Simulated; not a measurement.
All-electron atom: Fl I in [Rn] 5f14 6d10 7s2 7p2 (a chosen configuration; the ground configuration is not known). All-electron calculation, scalar-relativistic Kohn-Sham, B86b exchange with PBE correlation, spin-unpolarised, spherical densities, point nucleus. Program: a radial shooting solver on a logarithmic mesh with Libxc functionals.

Radial electron density D(r) = 4 pi r^2 rho(r):

| r (bohr) | D(r) (e/bohr) |
|---|---|
| 0.001168 | 92.11 |
| 0.001371 | 104.6 |
| 0.001609 | 117.9 |
| 0.001903 | 132.1 |
| 0.002233 | 145.5 |
| 0.002621 | 158.0 |
| 0.0031 | 169.5 |
| 0.003638 | 177.8 |
| 0.00427 | 182.8 |
| 0.005051 | 183.7 |
| 0.005927 | 180.2 |
| 0.006956 | 173.1 |
| 0.008162 | 163.9 |
| 0.009656 | 154.8 |
| 0.01133 | 150.2 |
| 0.0133 | 152.8 |
| 0.01573 | 165.7 |
| 0.01846 | 186.7 |
| 0.02166 | 211.7 |
| 0.02562 | 233.4 |
| 0.03007 | 241.1 |
| 0.03529 | 232.2 |
| 0.04141 | 211.8 |
| 0.04899 | 192.8 |
| 0.05749 | 191.8 |
| 0.06746 | 210.7 |
| 0.0798 | 235.0 |
| 0.09365 | 238.3 |
| 0.1099 | 213.0 |
| 0.13 | 177.0 |
| 0.1526 | 164.6 |
| 0.179 | 178.1 |
| 0.2101 | 188.2 |
| 0.2485 | 164.5 |
| 0.2916 | 118.8 |
| 0.3422 | 84.73 |
| 0.4049 | 77.41 |
| 0.4751 | 80.44 |
| 0.5575 | 73.85 |
| 0.6595 | 56.72 |
| 0.774 | 41.00 |
| 0.9083 | 30.62 |
| 1.066 | 23.81 |
| 1.261 | 17.93 |
| 1.48 | 12.91 |
| 1.736 | 8.751 |
| 2.054 | 5.471 |
| 2.41 | 3.316 |
| 2.829 | 1.937 |
| 3.346 | 1.089 |
| 3.927 | 0.6318 |
| 4.608 | 0.3591 |
| 5.407 | 0.1894 |
| 6.397 | 0.08413 |
| 7.507 | 0.03255 |
| 8.809 | 0.01019 |
| 10.42 | 0.002296 |
| 12.23 | 0.0004125 |

D(r) has 5 maxima, at r = 0.00481, 0.0298, 0.0878, 0.207, 0.475 bohr, and minima at 0.0117, 0.0535, 0.150, 0.392 bohr, inside which lie 1.77, 10.44, 30.26, 62.88 electrons.

Timing: the run behind this took 0.34 s of wall time on one thread (processor not recorded).
